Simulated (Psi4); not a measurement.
The aim was a calculation of palladium atom (Pd), singlet (core potentials on Pd) with SVWN/def2-SV(P) run with Psi4.

The Psi4 input:
```
memory 2 GB

molecule mol {
0 1
Pd    0.000000    0.000000    0.000000

set {
  basis def2-sv(p)
  reference rks
}

energy('svwn')
print_variables()
```

The log (banner, timings and long lists left out):

```
Traceback (most recent call last):
  File "psi4", line 375, in <module>

  File "<string>", line 15
SyntaxError: '{' was never closed

!--------------------------------!
!                                !
!  '{' was never closed          !
!                                !
!--------------------------------!
```

Task: Why isn't this the intended calculation, and what should change?

Result: The molecule block isn't closed. The program stops before any SCF cycle: `SyntaxError: '{' was never closed`. Mend: close it with }.
```diff
+}
```
The mended run converges to -127.95322 Eh.
